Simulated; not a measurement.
Consider the ligand exchange at a B–O bond: `CBOCC` + HI → `CBI` + `CCO`.

Isolated molecules relaxed with PBE0-D4/def2-TZVP; ΔE leaves out vibrations. CCSD(T)/CBS adds triple-zeta CCSD(T) − MP2 to the extrapolated MP2 energy (def2 sets, frozen cores). DFT in def2-TZVPP. def2 core potentials past Kr. For I outer-core shells are correlated without core-valence functions, which leaves a few kJ/mol of doubt a bond. One conformer a species, not always the lowest.

`CBOCC`:

```xyz
14

C     1.495    0.655   -1.946
B     0.618    0.795   -0.662
O    -0.351   -0.107   -0.414
C    -1.168   -0.042    0.744
C    -0.894   -1.221    1.645
H     2.554    0.585   -1.675
H     1.412    1.559   -2.561
H     1.231   -0.210   -2.558
H     0.780    1.697    0.126
H    -0.989    0.903    1.269
H    -2.208   -0.052    0.406
H    -1.565   -1.201    2.508
H    -1.049   -2.160    1.109
H     0.135   -1.200    2.010
```

HI:

Z-matrix (Å, degrees):
```
I
H 1 1.610
```

`CBI`:

Cartesian coordinates in Å:
```
C 0.566 -0.353 -0.353
B -0.691 0.350 0.210
I -0.757 1.147 2.177
H 1.424 -0.395 0.317
H 0.293 -1.374 -0.649
H 0.862 0.140 -1.287
H -1.697 0.485 -0.415
```

`CCO`:

Cartesian coordinates in Å:
```
C 0.350 -0.340 -0.772
C -0.381 -0.141 0.538
O 0.111 0.956 1.280
H -0.024 -1.225 -1.294
H 1.421 -0.465 -0.600
H 0.209 0.519 -1.436
H -0.247 -1.013 1.183
H -1.460 -0.037 0.358
H 0.022 1.747 0.742
```

| species | PBE energy (Eh) |
| --- | --- |
| `CBOCC` | -219.64140 |
| HI | -298.29145 |
| `CBI` | -362.99767 |
| `CCO` | -154.90823 |

(1) Work out ΔE.

Largest T1 diagnostic among the species: 0.012.

Answers

(1) ΔE = (-362.99767) + (-154.90823) − (-219.64140) − (-298.29145) = 0.02695 Eh = +16.9 kcal/mol. CCSD(T)/CBS gives +17.1 kcal/mol.

At CCSD(T), def2-SVP lies +6.0 kcal/mol from the extrapolated value and def2-TZVPP +1.2 kcal/mol. Leaving LDA and LC-ωPBE aside and taking each functional with its dispersion term where it has one, the values, not all of them listed here, spread over 4.5 kcal/mol, from revPBE-D4 to CAM-B3LYP-D4. LDA lies +3.0 kcal/mol from PBE without D4.

Wall times of runs on species here (2 to 14 atoms): revPBE-D4/def2-TZVPP single point (4 runs), 0.3 to 3.6 s each; CCSD(T)/def2-SVP single point (4 runs), 0.35 to 13 s each; PBE0-D4/def2-TZVPP single point (4 runs), 0.35 to 4.7 s each; B3LYP-D4/def2-TZVPP single point (4 runs), 0.4 to 8 s each; PBE0-D4/def2-TZVP relaxation (4 runs), 2 to 38 s each; PBE0-D4/def2-TZVP vibrational analysis (4 runs), 3.6 s to 5 min each. They ran on 2 to 4 threads (processor not recorded). The program was a development build.
